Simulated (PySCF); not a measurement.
H2ClSi, charge +1, singlet, geometry from GFN2-xTB (a state made from the parent by changing its charge); CCSD(T)/cc-pVDZ run with PySCF.

The PySCF input:
```python
from pyscf import gto, scf, cc

mol = gto.Mole()
mol.atom = '''
    Si   -0.94269567    0.01012546   -0.02707879
    Cl    0.98099277   -0.01053681    0.02817887
    H    -1.72598901    1.23865864   -0.06654742
    H    -1.75314884   -1.20128934   -0.03339030
'''
mol.basis = 'cc-pvdz'
mol.charge = 1
mol.verbose = 4
mol.build()

mf = scf.RHF(mol)
mf.kernel()

mycc = cc.CCSD(mf)
mycc.kernel()
et = mycc.ccsd_t()
print('E(CCSD(T)) = %.10f' % (mycc.e_tot + et))
```

Question: Predict the main parts of the log of this PySCF run.

Answer: 
```
PySCF version 2.14.0

[INPUT] verbose = 4
[INPUT] num. atoms = 4
[INPUT] num. electrons = 32
[INPUT] charge = 1
[INPUT] spin (= nelec alpha-beta = 2S) = 0
[INPUT] symmetry False subgroup None
[INPUT] Mole.unit = angstrom
[INPUT] Symbol           X                Y                Z      unit          X                Y                Z       unit  Magmom
[INPUT]  1 Si    -0.942695670000   0.010125460000  -0.027078790000 AA   -1.781436635113   0.019134346285  -0.051171496885 Bohr   0.0
[INPUT]  2 Cl     0.980992770000  -0.010536810000   0.028178870000 AA    1.853807665478  -0.019911685127   0.053250346800 Bohr   0.0
[INPUT]  3 H     -1.725989010000   1.238658640000  -0.066547420000 AA   -3.261646522909   2.340725591426  -0.125756398096 Bohr   0.0
[INPUT]  4 H     -1.753148840000  -1.201289340000  -0.033390300000 AA   -3.312971163199  -2.270107848960  -0.063098522217 Bohr   0.0

nuclear repulsion = 81.853907198836
number of shells = 16
number of NR pGTOs = 96
number of NR cGTOs = 46
basis = cc-pvdz
ecp = {}

******** <class 'pyscf.scf.hf.RHF'> ********
method = RHF
initial guess = minao
damping factor = 0
level_shift factor = 0
DIIS = <class 'pyscf.scf.diis.CDIIS'>
diis_start_cycle = 1
diis_space = 8
diis_damp = 0
SCF conv_tol = 1e-09
SCF conv_tol_grad = None
SCF max_cycles = 50
direct_scf = True
direct_scf_tol = 1e-13
Set gradient conv threshold to 3.16228e-05
Initial guess from minao.
init E= -749.6868041694
  HOMO = -0.378323828503057  LUMO = -0.0545184726662522  gap/eV = 8.81119
cycle= 1 E= -749.255524321334  delta_E= 0.431  |g|= 0.393  |ddm|= 1.45
  HOMO = -0.723000668355599  LUMO = -0.285944048416042  gap/eV = 11.89292
cycle= 2 E= -749.314474310652  delta_E= -0.0589  |g|= 0.138  |ddm|= 0.586
  HOMO = -0.717566262797107  LUMO = -0.22823363955771  gap/eV = 13.31542
cycle= 3 E= -749.320618769313  delta_E= -0.00614  |g|= 0.0273  |ddm|= 0.142
  HOMO = -0.708815594871219  LUMO = -0.222212529827015  gap/eV = 13.24114
cycle= 4 E= -749.320915016952  delta_E= -0.000296  |g|= 0.00546  |ddm|= 0.0338
  HOMO = -0.710624730196066  LUMO = -0.222789258846381  gap/eV = 13.27468
cycle= 5 E= -749.320931365926  delta_E= -1.63e-05  |g|= 0.00143  |ddm|= 0.00804
  HOMO = -0.710502166926775  LUMO = -0.222979454327775  gap/eV = 13.26617
cycle= 6 E= -749.320932668735  delta_E= -1.3e-06  |g|= 0.000361  |ddm|= 0.00242
  HOMO = -0.710533093311873  LUMO = -0.222981859129386  gap/eV = 13.26694
cycle= 7 E= -749.320932803223  delta_E= -1.34e-07  |g|= 9.56e-05  |ddm|= 0.000844
  HOMO = -0.710526773740259  LUMO = -0.222976497392211  gap/eV = 13.26692
cycle= 8 E= -749.320932813095  delta_E= -9.87e-09  |g|= 1.55e-05  |ddm|= 0.000261
  HOMO = -0.71052610470569  LUMO = -0.222977077124582  gap/eV = 13.26688
cycle= 9 E= -749.320932813335  delta_E= -2.4e-10  |g|= 3.51e-06  |ddm|= 3.3e-05
  HOMO = -0.710525811154727  LUMO = -0.222977204860682  gap/eV = 13.26687
Extra cycle  E= -749.320932813346  delta_E= -1.02e-11  |g|= 1.64e-06  |ddm|= 5.37e-06
converged SCF energy = -749.320932813346

******** <class 'pyscf.cc.ccsd.CCSD'> ********
CC2 = 0
CCSD nocc = 16, nmo = 46
max_cycle = 50
direct = 0
conv_tol = 1e-07
conv_tol_normt = 1e-05
diis_space = 6
diis_start_cycle = 0
diis_start_energy_diff = 1e+09
Init t2, MP2 energy = -749.548728090278  E_corr(MP2) -0.227795276932074
Init E_corr(CCSD) = -0.227795276933912
cycle = 1  E_corr(CCSD) = -0.247077134001124  dE = -0.0192818571  norm(t1,t2) = 0.0452868
cycle = 2  E_corr(CCSD) = -0.253144579132626  dE = -0.00606744513  norm(t1,t2) = 0.0153386
cycle = 3  E_corr(CCSD) = -0.254883115707093  dE = -0.00173853657  norm(t1,t2) = 0.00816177
cycle = 4  E_corr(CCSD) = -0.255792861803882  dE = -0.000909746097  norm(t1,t2) = 0.00322382
cycle = 5  E_corr(CCSD) = -0.255627083181864  dE = 0.000165778622  norm(t1,t2) = 0.00127756
cycle = 6  E_corr(CCSD) = -0.255632762488989  dE = -5.67930713e-06  norm(t1,t2) = 0.000255938
cycle = 7  E_corr(CCSD) = -0.255640174296853  dE = -7.41180786e-06  norm(t1,t2) = 8.46954e-05
cycle = 8  E_corr(CCSD) = -0.25564075330237  dE = -5.79005517e-07  norm(t1,t2) = 2.19294e-05
cycle = 9  E_corr(CCSD) = -0.255640185189425  dE = 5.68112945e-07  norm(t1,t2) = 7.67057e-06
cycle = 10  E_corr(CCSD) = -0.255640062164625  dE = 1.230248e-07  norm(t1,t2) = 1.89508e-06
cycle = 11  E_corr(CCSD) = -0.255639997666986  dE = 6.44976381e-08  norm(t1,t2) = 6.66557e-07
CCSD converged
E(CCSD) = -749.5765728110125  E_corr = -0.2556399976669864
CCSD(T) correction = -0.00632649758931516
E(CCSD(T)) = -749.5828993086
```
